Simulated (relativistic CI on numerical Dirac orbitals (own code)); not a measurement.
One change at a time: Ra62+

Base calculation: Dirac-Coulomb-Breit CI, orbitals from a KLI potential per configuration, model QED, unscaled Slater integrals.

CI space (outside the closed core [Ne]): 3s²3p⁶3d⁸, 3s²3p⁵3d⁹, 3s²3p⁴3d¹⁰, 3s3p⁶3d⁹, 3p⁶3d¹⁰, 3s3p⁵3d¹⁰, 3s²3p⁶3d⁷4s, 3s²3p⁶3d⁷4p, 3s²3p⁴3d⁹4s, 3s²3p⁶3d⁷4d, 3s²3p⁴3d⁹4p, 3s²3p⁵3d⁸4s, 3s²3p⁶3d⁷4f, 3s²3p⁴3d⁹4d, 3s²3p⁵3d⁸4p, 3s3p⁵3d⁹4s, 3s²3p⁶3d⁶4s², 3s3p⁵3d⁹4p, 3s²3p⁵3d⁸4d, 3s²3p⁶3d⁶4s4p, 3s3p⁶3d⁸4s, 3s3p⁵3d⁹4d, 3s²3p⁵3d⁸4f, 3s²3p⁶3d⁷5s, 3p⁶3d⁹4s, 3s²3p⁶3d⁶4p², 3s²3p⁶3d⁶4s4d, 3s²3p⁶3d⁷5p, 3s3p⁶3d⁸4p, 3s²3p⁵3d⁷4s², 3p⁶3d⁹4p, 3s²3p⁶3d⁶4p4d, 3s²3p⁶3d⁷5d, 3s²3p⁶3d⁷5f, 3s²3p⁵3d⁷4s4p, 3s²3p⁶3d⁷5g. Levels of other configurations are missing.

Variants: (1) only the first 3 configurations. Shifts of the energy above 3s²3p⁶3d⁸ ³F4, in eV, for the lowest level and the first level of each name with at least 55 % of one term (blank where a level changes its place among those of its configuration and J or its character, or is not in the variant):

```csv
Level,Base,Δ(1)
3s²3p⁶3d⁸ ³F4,0.00,0.00
3s²3p⁶3d⁸ ³F3,152.29,-0.08
3s²3p⁶3d⁸ ¹G4,170.22,+0.01
3s²3p⁶3d⁸ ³P1,171.57,-0.06
3s²3p⁶3d⁸ ³F2,313.54,-0.05
3s²3p⁵3d⁹ ³F°4,612.88,-0.59
3s²3p⁵3d⁹ ³D°3,645.51,+0.24
3s²3p⁵3d⁹ ¹P°1,659.46,+1.25
3s²3p⁵3d⁹ ³P°0,794.15,+0.23
3s²3p⁵3d⁹ ³F°3,795.94,-0.30
3s²3p⁴3d¹⁰ ³P2,1264.96,+1.97
3s²3p⁴3d¹⁰ ¹S0,1291.92,+1.85
3s²3p⁵3d⁹ ³F°2,1514.26,-0.37
3s3p⁶3d⁹ ³D3,1689.08,
```

At this charge energies of transitions that change n are usually good to better than 1 %, and those within a shell (Δn = 0) to a few per cent.

Ionisation energy from the two ground configurations alone: base 6881.28 eV. The NIST ASD value (theoretical) is 6881 eV.

LS names give the leading component of a level, which can be under half, so a name can repeat, a term be missing and a line seem to break the LS rules.

Of two timed runs behind this, the shorter needed 0.17 s of wall time and the longer 13 s, on one thread (processor not recorded).
